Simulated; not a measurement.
Reactions of C₂H₇NSSi, SMILES `[SiH3]N1CSC1`.

Isolated molecules relaxed with PBE0-D4/def2-TZVP; ΔE leaves out vibrations. CBS: MP2 limit from def2 TZ/QZ plus the TZ coupled-cluster correction, frozen cores. This one scheme is used for every species. Functionals use def2-TZVPP. B3LYP here is the variant with VWN-RPA as its local correlation; programs differ in this. Elements past krypton have def2 core potentials. For Ge, In outer-core shells are correlated without core-valence functions, which leaves a few kJ/mol of doubt a bond. Scalar relativity is left out up to krypton. One conformer a species, not always the lowest.

```json
{"reaction": "`[SiH3]N1CSC1` + `CB1CN1` → `CB1CN1[SiH3]` + `C1NCS1`", "CCSD(T)/CBS(def2) (eV)": "?"}
{"reaction": "`[SiH3]N1CSC1` + `[NH2][Ge][OH]` → `[NH2][Ge][O][SiH3]` + `C1NCS1`", "CCSD(T)/CBS(def2) (eV)": "-0.64"}
{"reaction": "`[SiH3]N1CSC1` → `C[SiH]1NCS1`", "CCSD(T)/CBS(def2) (eV)": "-2.11"}
{"reaction": "`[SiH3]N1CSC1` → `C1NCS1` + `[SiH2]`", "CCSD(T)/CBS(def2) (eV)": "2.91"}
{"reaction": "`[SiH3]N1CSC1` → `C=NCS[SiH3]`", "CCSD(T)/CBS(def2) (eV)": "?"}
{"reaction": "`[SiH3]N1CSC1` → `SC[SiH]1CN1`", "CCSD(T)/CBS(def2) (eV)": "?"}
{"reaction": "`[SiH3]N1CSC1` + `[OH][In]([OH])[OH]` → `[OH][In]([OH])[O][SiH3]` + `C1NCS1`", "CCSD(T)/CBS(def2) (eV)": "-0.59"}
{"reaction": "`[SiH3]N1CSC1` + `[BH2][Al]([CH3])[CH3]` → `[CH3][Al]([CH3])[BH][SiH3]` + `C1NCS1`", "CCSD(T)/CBS(def2) (eV)": "0.50"}
{"reaction": "`[SiH3]N1CSC1` + `C=C[Si](O)(Cl)OC` → `C=C[Si](O)(Cl)O[SiH3]` + `CN1CSC1`", "CCSD(T)/CBS(def2) (eV)": "-1.06"}
{"reaction": "`[SiH3]N1CSC1` → `C=CN[SiH2]S`", "CCSD(T)/CBS(def2) (eV)": "-1.79"}
```

(1) Fill in the missing values. (An estimate is asked.)

Largest T1 diagnostic: 0.017, for `[OH][In]([OH])[OH]`.

## Answers

(1) Computed: `[SiH3]N1CSC1` + `CB1CN1` → `CB1CN1[SiH3]` + `C1NCS1`: -0.30 eV; `[SiH3]N1CSC1` → `C=NCS[SiH3]`: -0.38 eV; `[SiH3]N1CSC1` → `SC[SiH]1CN1`: -0.17 eV.

Wall times of runs on species here (3 to 15 atoms): PBE0-D4/def2-TZVPP single point (18 runs), 0.25 to 4.4 s each on 2 to 4 threads, plus one NVIDIA H100 GPU for 2 of the runs; PBE0-D4/def2-TZVP vibrational analysis (10 runs), 0.9 s to 4.6 min each on 2 to 4 threads. They ran on various AMD EPYC, Arm Neoverse and Intel Xeon processors (where recorded). Some hosts and some GPUs were shared, and the program was a development build.
